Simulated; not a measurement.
Reactions of C$_{2}$H$_{6}$BN (`BCC=N`).

Gas-phase electronic energies from the program, PBE0-D4/def2-TZVP geometries. CCSD(T)/CBS adds triple-zeta CCSD(T) − MP2 to the extrapolated MP2 energy (def2 sets, frozen cores). This one scheme is used for every species. Functionals use def2-TZVPP. B3LYP here is the variant with VWN-RPA as its local correlation; programs differ in this. Elements past krypton have def2 core potentials. For Ga, Sn, Te outer-core shells are correlated without core-valence functions, which leaves a few kJ/mol of doubt a bond. Scalar relativity is left out up to krypton. One conformer a species, not always the lowest.

| reaction | CCSD/CBS(def2) (kcal/mol) | B3LYP-D4 (kcal/mol) | r2SCAN-D4 (kcal/mol) | PBE-D4 (kcal/mol) |
| --- | --- | --- | --- | --- |
| `BCC=N` + `OC[O][SnH3]` → `BOCO` + `N=C[CH2][SnH3]` | -27.7 | -28.6 | -27.6 | -28.5 |
| `BCC=N` + `C=CCN` → `BNCC=C` + `CC=N` | -37.8 | -39.4 | -38.7 | -38.9 |
| `BCC=N` + `[SiH3][GaH][SH]` → `[BH2][GaH][SiH3]` + `N=CCS` | 41.9 | 42.2 | 43.3 | 41.0 |
| `BCC=N` + `OC(F)F` → `BCOC(F)F` + `C=N` | 19.5 | 18.5 | 20.0 | 20.1 |
| `BCC=N` → `[BH3-][N+]#CC` | -8.4 | -11.8 | -12.3 | -13.8 |
| `BCC=N` + `[Cl][Al]1[CH2][NH]1` → `[BH2][Al]1[CH2][NH]1` + `N=CCCl` | 58.7 | 57.1 | 58.3 | 53.5 |
| `BCC=N` + `NC[TeH]` → `BNC[TeH]` + `CC=N` | -37.0 | -38.7 | -38.0 | -38.2 |
| `BCC=N` + `N[SiH](F)F` → `BN[SiH](F)F` + `CC=N` | -30.9 | -31.8 | -30.8 | -30.9 |

Task: Give the CCSD(T)/CBS values in the same order. (An estimate is asked.)

Result: the program gave: -28.1, -38.3, 42.0, 19.6, -9.4, 58.0, -37.6, -31.2 kcal/mol.

Largest T1 diagnostic: 0.016, for `[BH2][Al]1[CH2][NH]1`.

Wall times of runs on species here (5 to 13 atoms): PBE-D4/def2-TZVPP single point (21 runs), 0.95 to 3.6 s each; B3LYP-D4/def2-TZVPP single point (21 runs), 0.95 to 6.5 s each; PBE0-D4/def2-TZVP relaxation (21 runs), 8.5 to 74 s each; PBE0-D4/def2-TZVP vibrational analysis (18 runs), 11 s to 3.8 min each. They ran on 2 to 4 threads of various AMD EPYC, Arm Neoverse and Intel Xeon processors (where recorded). Some hosts were shared, so the times are rough. The program was a development build.
